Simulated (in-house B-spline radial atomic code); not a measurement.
Orbital energies and mean radii along the 106-electron series, configuration [Rn] 5f14 6d5 7s1. The effective charge is n√(-2ε), a non-relativistic measure. Computed with an all-electron radial atomic-structure program (B-spline basis): Dirac-Hartree-Fock, average of the configuration, finite nuclei.

For ions that NIST doesn't list, the configuration is carried over from the isoelectronic series.

```csv
ion,Z,energy of 7s1/2 (Eh),mean radius of 7s1/2 (bohr),energy of 6p1/2 (Eh),mean radius of 6p1/2 (bohr),energy of 6d3/2 (Eh),mean radius of 6d3/2 (bohr),energy of 6p3/2 (Eh),mean radius of 6p3/2 (bohr),effective charge of 7s1/2
Hs2+,108,-0.98083,2.5556,-3.788,1.1189,-1.0658,1.8126,-2.5667,1.3566,9.8042
Mt3+,109,-1.39,2.3566,-4.5166,1.0835,-1.5641,1.682,-3.1691,1.3105,11.671
Ds4+,110,-1.8416,2.1973,-5.308,1.0497,-2.1127,1.5794,-3.8224,1.2673,13.434
Rg5+,111,?,?,?,?,?,?,?,?,?
Cn6+,112,?,?,?,?,?,?,?,?,?
Fl8+,114,?,?,?,?,?,?,?,?,?
Mc9+,115,-4.6632,1.6936,-10.09,0.9049,-5.4898,1.2572,-7.7214,1.0917,21.377
Lv10+,116,-5.3336,1.6248,-11.203,0.88011,-6.2799,1.2129,-8.6152,1.0631,22.863
Ts11+,117,-6.0386,1.5623,-12.368,0.85645,-7.1059,1.1726,-9.5447,1.0361,24.327
Og12+,118,-6.7781,1.505,-13.585,0.83385,-7.9671,1.1355,-10.509,1.0107,25.773
```

(1) Fill in the row of Rg5+.

(2) Fill in the row of Cn6+.

(3) Fill in the row of Fl8+.

(4) How does the screening of 7s1/2 change?

## Answers

(1) energy of 7s1/2 (Eh): -2.3327; mean radius of 7s1/2 (bohr): 2.0653; energy of 6p1/2 (Eh): -6.1573; mean radius of 6p1/2 (bohr): 1.0176; energy of 6d3/2 (Eh): -2.7068; mean radius of 6d3/2 (bohr): 1.495; energy of 6p3/2 (Eh): -4.5213; mean radius of 6p3/2 (bohr): 1.2271; effective charge of 7s1/2: 15.12.

(2) energy of 7s1/2 (Eh): -2.8615; mean radius of 7s1/2 (bohr): 1.9531; energy of 6p1/2 (Eh): -7.0615; mean radius of 6p1/2 (bohr): 0.9872; energy of 6d3/2 (Eh): -3.3435; mean radius of 6d3/2 (bohr): 1.4234; energy of 6p3/2 (Eh): -5.2626; mean radius of 6p3/2 (bohr): 1.1897; effective charge of 7s1/2: 16.746.

(3) energy of 7s1/2 (Eh): -4.0273; mean radius of 7s1/2 (bohr): 1.7701; energy of 6p1/2 (Eh): -9.0284; mean radius of 6p1/2 (bohr): 0.93095; energy of 6d3/2 (Eh): -4.7363; mean radius of 6d3/2 (bohr): 1.3063; energy of 6p3/2 (Eh): -6.864; mean radius of 6p3/2 (bohr): 1.1222; effective charge of 7s1/2: 19.867.

(4) Z less the effective charge goes from 98.20 at Z = 108 to 92.23 at Z = 118.

Time and hardware: 10 timed runs behind this needed 1.6 to 2.2 s of wall time each (median 2 s), on one thread (processor not recorded).
